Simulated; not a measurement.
The gradient vanishes at this geometry of [ScH4]− (point group D4h).

```xyz
5

Sc     0.0000     0.0000     0.0000
H      1.9348     0.0000     0.0000
H      0.0000     1.9348     0.0000
H     -1.9348     0.0000     0.0000
H      0.0000    -1.9348     0.0000
```
Charge -1, spin multiplicity 1.

Question: A frequency calculation with PBE-D3(BJ)/def2-TZVPD, restricted as run follows. What does it show?

Answer: Saddle of order 4, 687i, 230i, 93i, 93i cm⁻¹. Vibrational wavenumbers (cm⁻¹): 687i, 230i, 93i, 93i, 670, 1185, 1185, 1290, 1388. The lowest imaginary mode moves mainly H2, H3, H4, H5. Stepping along it and relaxing lowers the energy by 29.4 kcal/mol: the bonds are kept, in a shape that is tetrahedral (that point against this one: sorted bond angles differing by up to 70°), and the point group is then Td (minimum). The finite-difference Hessian keeps the D3 coordination weights fixed.
